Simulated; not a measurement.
Question: Coulomb parameter of the 3d shell of the copper ion Cu3+ in the model configuration [Ar] 3d6.5 4p1.5, as a second difference U = [E(n + 0.5) + E(n - 0.5) - 2 E(n)] / (0.5)^2 with all orbitals relaxed. "Bare": the charge of the atom changes with n. "Screened": the 4p shell takes up the change at fixed total charge, which measures U(3d,3d) + U(4p,4p) - 2 U(3d,4p). Calculated with a radial shooting solver on a logarithmic mesh with Libxc functionals: scalar-relativistic Kohn-Sham, LDA (Slater exchange, Perdew-Wang correlation), spin-unpolarised, spherical densities, point nucleus. Estimate both.

Answer: U(bare) = 22.276 eV, U(screened by 4p) = 7.327 eV, against the Slater integral F0(3d,3d) = 31.488 eV with frozen orbitals.

Cost: 5 timed runs behind this needed 0.12 s of wall time each, on one thread (processor not recorded).
